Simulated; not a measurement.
Exchange energies: the exact (Fock) value of the Kohn-Sham orbitals and density-functional approximations, as 100 (|E| - |E exact|)/|E exact|, negative where the magnitude is too small. Species: Cu+ [Ar] 3d10; Yb2+ [Xe] 4f14; Sr+ [Kr] 5s1. Calculated with a radial shooting solver on a logarithmic mesh with Libxc functionals: non-relativistic Kohn-Sham, LDA (Slater exchange, Perdew-Wang correlation), spin-polarised, spherical densities, point nucleus. Every spin shell is full or empty, so the densities are truly spherical. Functionals are evaluated on that one density, not self-consistently.

\begin{tabular}{lrrr}
functional & Cu+ & Yb2+ & Sr+ \\ \hline
exact (hartree) & -65.4006 & -275.509 & -101.705 \\
LDA & -5.69 & -3.80 & -5.42 \\
PBE & -0.02 & -0.09 & -0.41 \\
PBEsol & -2.34 & -1.64 & -2.48 \\
PW91 & +0.42 & +0.32 & +0.02 \\
WC & -0.68 & -0.40 & -0.94 \\
SOGGA & -2.36 & -1.65 & -2.50 \\
B86b & +0.50 & +0.28 & +0.06 \\
APBE & +0.90 & +0.54 & +0.41 \\
TPSS & +0.40 & -0.13 & -0.14 \\
MS2 & 0.00 & -0.41 & -0.46 \\
Tao-Mo & -0.19 & -0.58 & -0.69 \\
\end{tabular}

Time and hardware: 3 timed runs behind this took 0.18 to 0.32 s of wall time each, on one thread (processor not recorded).
